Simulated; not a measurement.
Species: Ra34+. Configuration: [Kr] 4d10 4f8.

Method: scalar-relativistic Kohn-Sham, SCAN, spin-polarised, spherical densities, finite nucleus; open shells are filled with parallel spins first (spin-orbit coupling, left out, can overturn this in heavy ions); meta-GGA in the generalised Kohn-Sham scheme; Fermi nuclear charge, rms radius 5.7211 fm; computed with a radial shooting solver on a logarithmic mesh with Libxc functionals.

Energy parts (eV):
| part | energy |
|---|---|
| total | -662930.97 |
| kinetic | 767948.73 |
| electron-nucleus | -1601760.05 |
| Hartree | 181512.49 |
| exchange-correlation | -10632.14 |

Orbitals (lengths in bohr, moments of r in powers of bohr; r(max) is where P^2 peaks):
| orbital | occ. | eigenvalue (eV) | <r> | r(max) |
|---|---|---|---|---|
| 1s down | 1 | -105439.4 | 0.01456 | 0.008783 |
| 1s up | 1 | -105439.4 | 0.01456 | 0.008783 |
| 2s up | 1 | -20385.57 | 0.06117 | 0.05161 |
| 2s down | 1 | -20384.98 | 0.06116 | 0.05161 |
| 2p up | 3 | -17367.90 | 0.05638 | 0.04363 |
| 2p down | 3 | -17367.40 | 0.05637 | 0.04363 |
| 3s up | 1 | -5955.852 | 0.1574 | 0.1456 |
| 3s down | 1 | -5947.356 | 0.1572 | 0.1455 |
| 3p up | 3 | -5102.881 | 0.1605 | 0.1472 |
| 3p down | 3 | -5093.436 | 0.1603 | 0.1471 |
| 3d up | 5 | -4311.813 | 0.1458 | 0.1204 |
| 3d down | 5 | -4303.893 | 0.1456 | 0.1202 |
| 4s up | 1 | -2285.226 | 0.3338 | 0.3210 |
| 4s down | 1 | -2270.435 | 0.3344 | 0.3212 |
| 4p up | 3 | -1992.930 | 0.3531 | 0.3386 |
| 4p down | 3 | -1978.992 | 0.3539 | 0.3389 |
| 4d up | 5 | -1685.393 | 0.3596 | 0.3385 |
| 4d down | 5 | -1671.134 | 0.3608 | 0.3390 |
| 4f up | 7 | -1368.068 | 0.3430 | 0.2886 |
| 4f down | 1 | -1351.339 | 0.3446 | 0.2891 |

The highest occupied level is 4f down at -1351.3 eV. Summed over all electrons, <r^2> = 4.181 bohr^2, which gives a Langevin (diamagnetic) susceptibility term of -3.31 x 10^-6 cm^3/mol. For comparison, the ionisation energy in NIST's Atomic Spectra Database is 1390 eV (theoretical). In exact Kohn-Sham theory the highest level is minus the ionisation energy, but local and semilocal functionals leave it too shallow, through self-interaction and a potential that decays too fast; potentials with the right tail come closer. The density falls to 0.001 e/bohr^3 at r = 1.08 bohr. Spin moment in Bohr magnetons: 6. The electron density at the nucleus is 4.839e+06 e/bohr^3 (large components only).

Empty levels of this run are not shown, since the potential may be unsettled where no density lies.

Timing: the calculation behind this took 0.2 s on one thread (processor not recorded).
